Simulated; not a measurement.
Values are calculated unless marked as measured or tabulated.
All-electron atom: Rb V in [Ar] 3d10 4s2 4p2.75 4d0.25 (fractional occupations, a model configuration). Level of theory: scalar-relativistic Kohn-Sham, LDA (Slater exchange, Perdew-Wang correlation), spin-polarised, spherical densities, finite nucleus; open shells are filled with parallel spins first (spin-orbit coupling, left out, can overturn this in heavy ions); Fermi nuclear charge, rms radius 4.2036 fm (a radial shooting solver on a logarithmic mesh with Libxc functionals).

Normalised radial functions P(r) = r R(r), r in bohr:

r,3d down
0.0035,0.0000
0.004593,0.0001
0.005981,0.0002
0.007851,0.0004
0.01031,0.0010
0.01353,0.0021
0.01761,0.0043
0.02312,0.0090
0.03035,0.0186
0.03951,0.0367
0.05186,0.0718
0.06808,0.1352
0.08936,0.2426
0.1164,0.4042
0.1527,0.6366
0.2005,0.9177
0.261,1.1830
0.3426,1.3601
0.4497,1.3571
0.5903,1.1556
0.7686,0.8320
1.009,0.4796
1.324,0.2121
1.724,0.0697
2.263,0.0145
2.971,0.0017
3.9,0.0001
5.078,0.0000
6.665,0.0000

3d down: eigenvalue -156.84 eV, 0 radial nodes, <r> = 0.522 bohr, 90 % of the charge inside 0.848 bohr.

Timing: the calculation behind this took 0.23 s of wall time on one thread (processor not recorded).
